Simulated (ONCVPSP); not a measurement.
**PBE ONCV dataset for platinum (Pt), scalar-relativistic all-electron reference.**

Input for ONCVPSP 4.0.1:

```
# ATOM AND REFERENCE CONFIGURATION
# atsym  z   nc   nv     iexc    psfile
  Pt 78.00    9    6        4      upf
#
#   n    l    f
    1    0    2.00
    2    0    2.00
    2    1    6.00
    3    0    2.00
    3    1    6.00
    3    2   10.00
    4    0    2.00
    4    1    6.00
    4    2   10.00
    4    3   14.00
    5    0    2.00
    5    1    6.00
    5    2    9.00
    6    0    0.75
    6    1    0.25
#
# PSEUDOPOTENTIAL AND OPTIMIZATION
# lmax
    3
#
#   l,   rc,      ep,       ncon, nbas, qcut
    0    1.65    0.00    3    6    6.70
    1    1.90    0.00    5    9    7.30
    2    1.60    0.00    3    7    5.10
    3    0.90    0.00    3    8   20.50
#
# LOCAL POTENTIAL
# lloc, lpopt,  rc(5),   dvloc0
    4    5    0.55    2.00
#
# VANDERBILT-KLEINMAN-BYLANDER PROJECTORs
# l, nproj, debl
    0    2    0.50
    1    3    2.60
    2    2    2.10
    3    2    1.50
#
# MODEL CORE CHARGE
# icmod, fcfact, rcfact
    3    1.75    1.55
#
# LOG DERIVATIVE ANALYSIS
# epsh1, epsh2, depsh
   -5.00    5.00    0.04
#
# OUTPUT GRID
# rlmax, drl
    6.00    0.01
#
# TEST CONFIGURATIONS
# ncnf
    4
# nvcnf
#   n    l    f
    6
    4    3   14.00
    5    0    2.00
    5    1    6.00
    5    2    9.00
    6    0    1.00
    6    1    0.00
#
    6
    4    3   14.00
    5    0    2.00
    5    1    6.00
    5    2    9.00
    6    0    0.00
    6    1    0.00
#
    6
    4    3   14.00
    5    0    2.00
    5    1    6.00
    5    2    8.00
    6    0    0.00
    6    1    0.00
#
    6
    4    3   14.00
    5    0    2.00
    5    1    5.00
    5    2    9.00
    6    0    1.00
    6    1    0.00
#
```

Command:

```bash
oncvpsp.x < Pt.dat > Pt.out
```

Resulting log (shortened: citation, most of the input echo, consistency checks and plot data are left out):

```
ONCVPSP  (Optimized Norm-Conservinng Vanderbilt PSeudopotential)
scalar-relativistic version 4.0.1

#   n    l    f        energy (Ha)
    1    0    2.00    -2.8826105E+03
    2    0    2.00    -5.0640581E+02
    2    1    6.00    -4.3880920E+02
    3    0    2.00    -1.1896685E+02
    3    1    6.00    -9.9285701E+01
    3    2   10.00    -7.7964528E+01
    4    0    2.00    -2.5580643E+01
    4    1    6.00    -1.9127805E+01
    4    2   10.00    -1.1296445E+01
    4    3   14.00    -2.5958316E+00
    5    0    2.00    -3.7626243E+00
    5    1    6.00    -2.0797702E+00
    5    2    9.00    -2.4594624E-01
    6    0    0.75    -2.2346426E-01
    6    1    0.25    -4.2673534E-02

Reference configufation results
  iterations    33
  all-electron total energy (Ha)   -1.84134709D+04

Begin loop to  construct optimized pseudo wave functions
and semi-local pseudopoentials for all angular momenta

Calculating optimized projector #   1

 for l=   0

    Fraction of norm inside rc  0.973595
    Optimizing pswf for qcut=   6.71 a_B^-1,  ecut=  22.53 Ha
    Residual kinetic energy error=  1.76D-05 Ha

    Energy error per electron        Cutoff
         Ha          eV             Ha
         0.01000     0.27211        7.99
         0.00100     0.02721       16.08
         0.00010     0.00272       19.65
         0.00001     0.00027       37.03

Calculating optimized projector #   2

 for l=   0

    Fraction of norm inside rc  0.082522
    Optimizing pswf for qcut=   6.71 a_B^-1,  ecut=  22.53 Ha
    Residual kinetic energy error=  2.78D-05 Ha

    Energy error per electron        Cutoff
         Ha          eV             Ha
         0.01000     0.27211        5.82
         0.00100     0.02721       16.00
         0.00010     0.00272       20.29
         0.00001     0.00027       32.68

   Wellstate for l =  1  n =  7
     eigenvalue =   2.5573
     asymptotic potential =   3.0573
     half-point radius =  2.9804

Calculating optimized projector #   1

 for l=   1

    Fraction of norm inside rc  0.965631
    Optimizing pswf for qcut=   7.31 a_B^-1,  ecut=  26.69 Ha
    Residual kinetic energy error=  2.92D-06 Ha

    Energy error per electron        Cutoff
         Ha          eV             Ha
         0.01000     0.27211       11.47
         0.00100     0.02721       14.26
         0.00010     0.00272       16.52
         0.00001     0.00027       22.21

Calculating optimized projector #   2

 for l=   1

    Fraction of norm inside rc  0.025457
    Optimizing pswf for qcut=   7.31 a_B^-1,  ecut=  26.69 Ha
    Residual kinetic energy error=  1.16D-06 Ha

    Energy error per electron        Cutoff
         Ha          eV             Ha
         0.01000     0.27211        7.01
         0.00100     0.02721       10.58
         0.00010     0.00272       13.40
         0.00001     0.00027       19.95

Calculating optimized projector #   3

 for l=   1

    Fraction of norm inside rc  0.215512
    Optimizing pswf for qcut=   7.31 a_B^-1,  ecut=  26.69 Ha
    Residual kinetic energy error=  1.01D-04 Ha

    Energy error per electron        Cutoff
         Ha          eV             Ha
         0.01000     0.27211       10.94
         0.00100     0.02721       14.88
         0.00010     0.00272       26.70
         0.00001     0.00027       43.41

   Wellstate for l =  2  n =  7
     eigenvalue =   1.8541
     asymptotic potential =   2.3541
     half-point radius =  4.1229

Calculating optimized projector #   1

 for l=   2

    Fraction of norm inside rc  0.540764
    Optimizing pswf for qcut=   5.09 a_B^-1,  ecut=  12.95 Ha
    Residual kinetic energy error=  1.14D-02 Ha

    Energy error per electron        Cutoff
         Ha          eV             Ha
         0.01000     0.27211       13.34
         0.00100     0.02721       49.20
         0.00010     0.00272       91.57

Calculating optimized projector #   2

 for l=   2

    Fraction of norm inside rc  0.079326
    Optimizing pswf for qcut=   5.09 a_B^-1,  ecut=  12.95 Ha
    Residual kinetic energy error=  1.05D-02 Ha

    Energy error per electron        Cutoff
         Ha          eV             Ha
         0.01000     0.27211       12.99
         0.00100     0.02721       17.78
         0.00010     0.00272       47.19
         0.00001     0.00027      106.48

WARNING wellstate: negative energy specified for n= 5 l=  3
WARNING scattering state with energy  0.25000000
WARNING will be used for the first projector

   Wellstate for l =  3  n =  5
     eigenvalue =   0.2500
     asymptotic potential =   0.7500
     half-point radius = 11.6633

Calculating optimized projector #   1

 for l=   3

    Fraction of norm inside rc  0.929165
    Optimizing pswf for qcut=  20.49 a_B^-1,  ecut= 209.82 Ha
    Residual kinetic energy error=  2.18D-06 Ha

    Energy error per electron        Cutoff
         Ha          eV             Ha
         0.01000     0.27211      154.08
         0.00100     0.02721      173.57
         0.00010     0.00272      188.27
         0.00001     0.00027      200.12

Calculating optimized projector #   2

 for l=   3

    Fraction of norm inside rc  0.000079
    Optimizing pswf for qcut=  20.49 a_B^-1,  ecut= 209.82 Ha
    Residual kinetic energy error=  1.11D-09 Ha

    Energy error per electron        Cutoff
         Ha          eV             Ha
         0.01000     0.27211        0.96
         0.00100     0.02721       69.44
         0.00010     0.00272      112.24
         0.00001     0.00027      142.59

Construct Vanderbilt / Kleinmman-Bylander projectors

B matrix Hermiticity error, ll=   0
   1   2    5.8307E-04

  Orthonormal projector coefficients  4.3443E+01  2.3008E+00

B matrix Hermiticity error, ll=   1
   1   2    1.4975E-04
   1   3   -8.5977E-04
   2   3    1.0539E-04

  Orthonormal projector coefficients  3.4351E+01  3.7710E+00  4.6124E-01

B matrix Hermiticity error, ll=   2
   1   2   -2.3399E-04

  Orthonormal projector coefficients -5.0244E+01  1.0506E+01

B matrix Hermiticity error, ll=   3
   1   2    4.1894E-05

  Orthonormal projector coefficients -1.9111E+01 -1.0019E+01

Model core correction analysis
  based on d2Exc/dn_idn_j

d2excae - all-electron derivatives

   -2.952180D-02   -1.118120D-02   -7.572735D-03   -2.811267D-03
   -7.994240D-04   -2.106367D-04
   -1.118109D-02   -2.976295D-02   -2.548960D-02   -1.208106D-02
   -1.528708D-03   -5.081627D-04
   -7.572679D-03   -2.548966D-02   -2.489357D-02   -1.512833D-02
   -2.248398D-03   -5.404216D-04
   -2.811260D-03   -1.208113D-02   -1.512837D-02   -1.704029D-02
   -1.062722D-02   -3.985102D-03
   -7.994218D-04   -1.528647D-03   -2.248131D-03   -1.062624D-02
   -2.492916D-02   -1.728162D-02
   -2.106369D-04   -5.081664D-04   -5.403829D-04   -3.984327D-03
   -1.724759D-02   -3.090650D-02

d2excps - pseudofunction derivatives with no core correction

   -5.265791D-02   -2.280688D-02   -1.247894D-02   -2.766029D-03
   -1.642089D-03   -3.687925D-04
   -2.280717D-02   -2.573709D-02   -2.326095D-02   -1.123360D-02
   -1.400618D-03   -4.675168D-04
   -1.247896D-02   -2.326092D-02   -2.432709D-02   -1.518985D-02
   -2.189395D-03   -5.421293D-04
   -2.766029D-03   -1.123361D-02   -1.518986D-02   -1.770015D-02
   -1.057317D-02   -3.978819D-03
   -1.642108D-03   -1.400479D-03   -2.189129D-03   -1.057219D-02
   -2.491797D-02   -1.728217D-02
   -3.687959D-04   -4.675170D-04   -5.420905D-04   -3.978046D-03
   -1.724811D-02   -3.091176D-02

rms 2nd derivative error    4.954262E-03

rmatch, rhocmatch    0.5089  156.4735

Teter function model core charge with specified parameters

d2excps - pseudofunction derivatives with core correction

   -3.969776D-02   -1.769455D-02   -1.042404D-02   -2.536714D-03
   -1.221472D-03   -2.988405D-04
   -1.769455D-02   -2.316221D-02   -2.160870D-02   -1.098355D-02
   -1.220491D-03   -4.136966D-04
   -1.042401D-02   -2.160866D-02   -2.326079D-02   -1.503508D-02
   -2.076613D-03   -5.070340D-04
   -2.536707D-03   -1.098355D-02   -1.503509D-02   -1.771080D-02
   -1.055413D-02   -3.972304D-03
   -1.221475D-03   -1.220420D-03   -2.076346D-03   -1.055316D-02
   -2.490495D-02   -1.727853D-02
   -2.988415D-04   -4.136951D-04   -5.069941D-04   -3.971532D-03
   -1.724448D-02   -3.091065D-02

rms 2nd derivative error    2.812165E-03

Pseudoatom total energy -521.364816

Diagnostic tests using Vanderbilt-Kleinman-Bylander pseudopotentials
  1 or more projectors used as specified by nproj input data

   l    rcore       rmatch      e in        delta e   norm test  slope test

   0   1.6537477   1.7039590  -3.7626243   0.0000162   1.0002955   1.0002754
   0   1.6537477   1.7039590  -0.2234643   0.0000091   1.0000615   1.0000188

   1   1.9090653   1.9670286  -2.0797702   0.0000033   1.0002114   1.0002055
   1   1.9090653   1.9670286  -0.0426735   0.0000016   1.0000412   1.0000312
   1   1.9090653   1.9670286   2.5573265   0.0000477   1.0002896   1.0002896

   2   1.6050159   1.6537477  -0.2459462  -0.0001405   1.0000483   0.9996168
   2   1.6050159   1.6537477   1.8540538   0.0000600   1.0003028   1.0003028

   3   0.9038018   0.9312432  -2.5958316  -0.0000850   1.0006199   1.0006615
   3   0.9038018   0.9312432   0.2500000   0.0000562   1.0009792   1.0009792

 Testing for bound ghosts
   n   l    E NL Schr. Eq   E Basis Diag.   E Cutoff

       0                      -31.691162     47.34  WARNING - GHOST(-)
   1   0       -3.762608       -3.762558     47.34
   2   0       -0.223455       -0.182431     47.34

       1                       -7.183712    137.89  WARNING - GHOST(-)
   2   1       -2.079767       -2.079761    137.89
   3   1       -0.042672        0.041483    137.89

       2                      -44.158121    100.06  WARNING - GHOST(-)
   3   2       -0.246087       -0.240715    100.06

   4   3       -2.595917       -2.595756    477.37

 Testing for highly-localized positive-energy ghosts
       l    <radius>/rc     E Basis Diag.   E Cutoff

       0        0.902643        5.742434     47.34  WARNING - GHOST(+)

Test configuration 0

   n   l     f        eae           eps        diff
   1   0  2.0000-2882.61051968
   2   0  2.0000 -506.40581035
   2   1  6.0000 -438.80919640
   3   0  2.0000 -118.96684662
   3   1  6.0000  -99.28570105
   3   2 10.0000  -77.96452751
   4   0  2.0000  -25.58064290
   4   1  6.0000  -19.12780501
   4   2 10.0000  -11.29644522
   4   3 14.0000   -2.59583164   -2.59591661   -8.50D-05
   5   0  2.0000   -3.76262430   -3.76260809    1.62D-05
   5   1  6.0000   -2.07977024   -2.07976697    3.27D-06
   5   2  9.0000   -0.24594624   -0.24608671   -1.40D-04
   6   0  0.7500   -0.22346426   -0.22345512    9.14D-06
   6   1  0.2500   -0.04267353   -0.04267191    1.62D-06

    Total energies and differences
      AE_ref= -1.84134709D+04  AE_tst= -1.84134709D+04  dif=  0.00D+00
      PS_ref= -5.21364816D+02  PS_tst= -5.21364816D+02  dif= -1.02D-11
      PSP excitation error=  1.02D-11

Test configuration 1

   n   l     f        eae           eps        diff
   1   0  2.0000-2882.58977367
   2   0  2.0000 -506.38549181
   2   1  6.0000 -438.78887724
   3   0  2.0000 -118.94638657
   3   1  6.0000  -99.26524108
   3   2 10.0000  -77.94410828
   4   0  2.0000  -25.56009571
   4   1  6.0000  -19.10726267
   4   2 10.0000  -11.27592159
   4   3 14.0000   -2.57529182   -2.57427091    1.02D-03
   5   0  2.0000   -3.74179352   -3.74138172    4.12D-04
   5   1  6.0000   -2.05865417   -2.05855599    9.82D-05
   5   2  9.0000   -0.22568882   -0.22583759   -1.49D-04
   6   0  1.0000   -0.20797764   -0.20794276    3.49D-05

    Total energies and differences
      AE_ref= -1.84134709D+04  AE_tst= -1.84135155D+04  dif= -4.46D-02
      PS_ref= -5.21364816D+02  PS_tst= -5.21409436D+02  dif= -4.46D-02
      PSP excitation error=  1.07D-05

Test configuration 2

   n   l     f        eae           eps        diff
   1   0  2.0000-2882.89240984
   2   0  2.0000 -506.68531004
   2   1  6.0000 -439.08875233
   3   0  2.0000 -119.24688898
   3   1  6.0000  -99.56574982
   3   2 10.0000  -78.24436605
   4   0  2.0000  -25.86106209
   4   1  6.0000  -19.40820667
   4   2 10.0000  -11.57675623
   4   3 14.0000   -2.87621042   -2.88128170   -5.07D-03
   5   0  2.0000   -4.04436786   -4.04625668   -1.89D-03
   5   1  6.0000   -2.36315234   -2.36370933   -5.57D-04
   5   2  9.0000   -0.52566799   -0.52582333   -1.55D-04

    Total energies and differences
      AE_ref= -1.84134709D+04  AE_tst= -1.84131776D+04  dif=  2.93D-01
      PS_ref= -5.21364816D+02  PS_tst= -5.21071380D+02  dif=  2.93D-01
      PSP excitation error= -1.61D-04

Test configuration 3

psatom: WARNING lschvkbb convergence error n,l,iter=   3   1   3
ea(ii),et,emin,emax -4.267191E-02 -4.693910E-02 -4.693910E-02 -4.693910E-02
run_config: WARNING for fully non-local PS atom, stg. 1
 WARNING no output for configuration 4

Test configuration 4

   n   l     f        eae           eps        diff
   1   0  2.0000-2883.14284124
   2   0  2.0000 -506.91575115
   2   1  6.0000 -439.32083891
   3   0  2.0000 -119.46997903
   3   1  6.0000  -99.78903186
   3   2 10.0000  -78.46727417
   4   0  2.0000  -26.08263989
   4   1  6.0000  -19.62970963
   4   2 10.0000  -11.79744260
   4   3 14.0000   -3.09326715   -3.11279504   -1.95D-02
   5   0  2.0000   -4.22890375   -4.24276366   -1.39D-02
   5   1  5.0000   -2.52888341   -2.53629405   -7.41D-03
   5   2  9.0000   -0.63996220   -0.63977072    1.91D-04
   6   0  1.0000   -0.52059887   -0.52121762   -6.19D-04

    Total energies and differences
      AE_ref= -1.84134709D+04  AE_tst= -1.84112315D+04  dif=  2.24D+00
      PS_ref= -5.21364816D+02  PS_tst= -5.19119224D+02  dif=  2.25D+00
      PSP excitation error= -6.17D-03
```

Note: ghosts flagged at negative energy: s at -862.4 eV, p at -195.5 eV, d at -1201.6 eV; GHOST(+) flagged for s at 156.3 eV. A true bound ghost makes a file unfit for plane-wave use.

The run took about 7.7 s on one core of a shared server CPU.
